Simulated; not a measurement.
All-electron atom: Ni+ in [Ar] 3d8.75 4d0.25 (fractional occupations, a model configuration). Method: scalar-relativistic Kohn-Sham, LDA (Slater exchange, Perdew-Zunger correlation), spin-unpolarised, spherical densities, point nucleus; computed with a radial shooting solver on a logarithmic mesh with Libxc functionals.

Unscreened Slater integrals over Kohn-Sham orbitals (hartree). Empty in this configuration: 4s.

integral       value
F0(4d,4d)    0.12941
F2(4d,4d)   0.068042
F4(4d,4d)   0.044656
F0(4d,3d)    0.17298
F2(4d,3d)   0.014986
F4(4d,3d)  0.0056584
G0(4d,3d)  0.0071488
G2(4d,3d)  0.0059922
G4(4d,3d)  0.0040879
F0(4d,3p)    0.17470
F2(4d,3p)   0.011524
G1(4d,3p)  0.0076361
G3(4d,3p)  0.0049599
F0(4d,3s)    0.17506
G2(4d,3s)  0.0062649
F0(4d,4s)    0.16457
G2(4d,4s)   0.019894
F0(3d,3d)    0.90684
F2(3d,3d)    0.40402
F4(3d,3d)    0.24852
F0(3d,3p)     1.0131
F2(3d,3p)    0.46541
G1(3d,3p)    0.57611
G3(3d,3p)    0.34582
F0(3d,3s)     1.0348
G2(3d,3s)    0.43323
F0(3d,4s)    0.44157
G2(3d,4s)   0.059748
F0(3p,3p)     1.1532
F2(3p,3p)    0.57335
F0(3p,3s)     1.1806
G1(3p,3s)    0.77944
F0(3p,4s)    0.45452
G1(3p,4s)   0.025639
F0(3s,3s)     1.2105
F0(3s,4s)    0.45624
G0(3s,4s)   0.018295
F0(4s,4s)    0.35077

Derived for the open shells (J is the average intra-shell exchange parameter used in DFT+U). 3d: Racah B = F2/49 - 5 F4/441 = 0.005428 hartree, C = 35 F4/441 = 0.01972 hartree, C/B = 3.63, F4/F2 = 0.615, J = (F2 + F4)/14 = 0.04661 hartree. 4d: Racah B = F2/49 - 5 F4/441 = 0.0008823 hartree, C = 35 F4/441 = 0.003544 hartree, C/B = 4.02, F4/F2 = 0.656, J = (F2 + F4)/14 = 0.008050 hartree.

The calculation behind this took 0.11 s (wall time) on one thread (processor not recorded).
